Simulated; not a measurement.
Isomers of CH5BFN, B3LYP-D3(BJ)/def2-TZVP minima; one conformer of each, the lowest of an xTB search, which can miss the lowest at this level.

A: B(C)(N)F

B: CNBF

The values were computed with an electronic-structure code (Gaussian orbitals). Values without a source in brackets are computed.

Order them by electronic energy (lowest first) at the level SVWN5/def2-TZVPP.

A (0.000 eV), B (0.847 eV)

The program is an electronic-structure code.
